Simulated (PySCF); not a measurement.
**Static response to an electric field**

Species: C₄H₇NSi.
SMILES with atom numbers: `[CH3:1]/[CH:2]=[CH:3]\[SiH2:4][C:5]#[N:6]` (hydrogens: H7, H8, H9 on C1; H10 on C2; H11 on C3; H12, H13 on Si4)

Cartesian coordinates in Å at the GFN2-xTB level; atoms count from 1:
```
atom  x, y, z in Å
C1    -1.5603    0.2050   -0.6602
C2    -1.1115    0.4626    0.7349
C3     0.0714    0.1412    1.2477
Si4    1.4838   -0.7329    0.3687
C5     1.8429    0.1692   -1.2312
N6     2.0552    0.7189   -2.2139
H7    -1.8232    1.1461   -1.1439
H8    -2.4537   -0.4201   -0.6544
H9    -0.7885   -0.2847   -1.2486
H10   -1.8482    0.9627    1.3559
H11    0.2506    0.3938    2.2862
H12    2.7123   -0.6503    1.1628
H13    1.1649   -2.1110   -0.0218
```

Level: PBE0/def2-SVPD (PySCF), static field, nuclei fixed, core orbitals frozen in the response. The polarisability tensor in these axes (au):

```
x   86.51 -6.29 -0.20
y   -6.29 64.30 -5.27
z   -0.20 -5.27 79.56
```

Problem. What are the eigenvalues, a third of the trace, and Δα (Δα² = ½Σ(αi − αj)² over the three pairs)?

Solution. Principal values 61.19, 80.83 and 88.34 au; mean 76.79 au = 11.38 Å³ = 12.66 × 10⁻⁴⁰ C²·m²/J; Δα = 24.28 au (32 % of the mean).

Problem. What is the dipole moment, and where does it point?

Solution. (-2.12, -1.23, 3.04) D, 3.91 D in size, pointing from the negative to the positive side. Measured along this direction, the outermost atoms are N6 at the negative end and H10 at the positive end.

Problem. Sum over states: ᾱ = Σ f/ω², ω in Eh. What share falls to these 8 lowest TDDFT singlets (eV, f)? 6.47, 0.1577; 6.55, 0.0727; 6.66, 0.0149; 6.85, 0.0465; 7.16, 0.0024; 7.38, 0.0141; 7.43, 0.0045; 7.49, 0.0049.

Solution. They add up to 5.38 au, 7.0 % of the 76.79 au; the largest single term is 2.79 au, from the state at 6.47 eV. Terms in order: 2.79, 1.25, 0.25, 0.73, 0.04, 0.19, 0.06, 0.06 au. Higher excitations give the rest. The strengths listed sum to 0.318.

Problem. Directions of the eigenvectors, and the extent of the frame along each?

Solution. Largest value along (0.95, -0.28, 0.15), where the nuclei span 5.23 Å; middle along (-0.21, -0.22, 0.95), 4.74 Å; least along (0.23, 0.93, 0.27), 2.75 Å. The response follows the extents in order.

Problem. What molar refraction does this α imply?

Solution. Lorentz–Lorenz: R = (4π/3)N_A α = 2.5225 cm³/(mol·Å³) × 11.38 Å³ = 28.7 cm³/mol, in the limit of long wavelengths.

Problem. Find the Langevin capture rate constant for H3+ (3.023 u) meeting this molecule (97.035 u), k = 2.342 × 10⁻⁹ cm³/s × √(α in Å³ / reduced mass in u).

Solution. The reduced mass is 2.93 u, so k = 4.61 × 10⁻⁹ cm³/s. The formula leaves out the permanent dipole, which adds to the capture rate.

One conformer (not necessarily the lowest) at the GFN2-xTB geometry, without solvent, vibrations or thermal averaging.

The TDDFT PBE0/def2-SVPD run behind this (13 atoms in its input) needed 24 s on one thread of Arm Neoverse V2, with a peak memory of 0.72 GiB. The host was shared with other jobs, which can slow a run.
